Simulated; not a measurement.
Results of a calculation; reference values are marked as such.
Species: Ce3+. Configuration: [Xe] 4f1.

Level of theory: Dirac Kohn-Sham, BLYP, spin-unpolarised, spherical densities, point nucleus; open shells fill j = l - 1/2 first (a radial shooting solver on a logarithmic mesh with Libxc functionals).

Energy parts (hartree):
| part | energy |
|---|---|
| total | -8864.6083 |
| kinetic | 9511.8235 |
| electron-nucleus | -21544.7168 |
| Hartree | 3378.4775 |
| exchange-correlation | -210.1924 |

Orbitals (lengths in bohr, moments of r in powers of bohr; r(90%) holds 90 % of the orbital's charge):
orbital	occ.	eigenvalue (hartree)	r(90%)	<1/r>	<r>
1s1/2	2	-1479.704	0.0443	63.36	0.02457
2s1/2	2	-237.5473	0.163	14.93	0.1047
2p1/2	2	-224.3336	0.145	14.92	0.08794
2p3/2	4	-207.9143	0.153	13.51	0.09414
3s1/2	2	-51.81549	0.409	5.388	0.2783
3p1/2	2	-46.22085	0.403	5.302	0.2681
3p3/2	4	-42.99484	0.420	4.951	0.2803
3d3/2	4	-33.21191	0.394	4.817	0.2513
3d5/2	6	-32.51904	0.399	4.728	0.2552
4s1/2	2	-11.16082	0.916	2.234	0.6372
4p1/2	2	-9.08364	0.955	2.130	0.6561
4p3/2	4	-8.38947	0.994	2.015	0.6834
4d3/2	4	-4.97993	1.11	1.797	0.7387
4d5/2	6	-4.85834	1.12	1.769	0.7484
4f5/2	1	-1.05158	1.80	1.236	1.057
4f7/2	0	-1.03900	1.82	1.226	1.067
5s1/2	2	-2.32969	2.15	0.8858	1.502
5p1/2	2	-1.75237	2.42	0.7892	1.669
5p3/2	4	-1.64588	2.52	0.7502	1.742
5d3/2	0	-0.87345	3.50	0.5451	2.353
5d5/2	0	-0.86210	3.54	0.5376	2.382
6s1/2	0	-0.77084	4.76	0.3800	3.386

The highest occupied level is 4f5/2 at -28.615 eV. Summed over all electrons, <r^2> = 38.47 bohr^2, which gives a Langevin (diamagnetic) susceptibility term of -30.5 x 10^-6 cm^3/mol. The density falls to 0.001 e/bohr^3 at r = 3.48 bohr. For comparison, the ionisation energy in NIST's Atomic Spectra Database is 36.91 eV (semi-empirical). In exact Kohn-Sham theory the highest level is minus the ionisation energy, but local and semilocal functionals leave it too shallow, through self-interaction and a potential that decays too fast; potentials with the right tail come closer.

Beside tabulated values, note that spin-unpolarised runs miss the spin-polarisation part of the exchange energy of open shells.

Cost: the calculation behind this needed 0.21 s of wall time on one thread (processor not recorded).
